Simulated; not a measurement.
Basis-set extrapolation for CH$_{5}$Cl$_{2}$FSSi$_{2}$ (`C[Si@H](Cl)S[Si@H](F)Cl`) (PBE0-D4/def2-TZVP geometry, frozen core, the Gaussian-basis code of the program). Multiplicity 1, RHF reference.

```tsv
	def2-TZVPP	def2-QZVPP
HF	-2034.994528	-2035.055917
MP2 correlation	-1.213754	-1.325044
CCSD(T) correlation	-1.339572	not run
```

Energies in hartree. Use E(X) = E(∞) + A·exp(−7.88·√X) for Hartree–Fock and E(X) = E(∞) + B·X^(−2.97) for correlation, with X = 3 and 4, and add CCSD(T) minus MP2 of the smaller set to the MP2 limit.

Question: What is the CCSD(T) energy at the basis-set limit?

Answer: HF limit: -2035.055917 + (-0.061389) × 0.13774 = -2035.06437. MP2 limit: -1.325044 + (-0.111290) × 0.74074 = -1.40748. Higher-order term: -1.339572 − (-1.213754) = -0.12582. Total: -2036.59767 hartree, 692.0 kJ/mol below CCSD(T)/def2-TZVPP.

Wall-clock times of runs on this molecule (12 atoms): MP2/def2-QZVPP single point, 3.9 s; PBE0-D4/def2-TZVP relaxation, 42 s. They ran on one NVIDIA H100 GPU, with 2 threads of AMD EPYC 7R13. The hosts and some GPUs were shared, and the program was a development build.
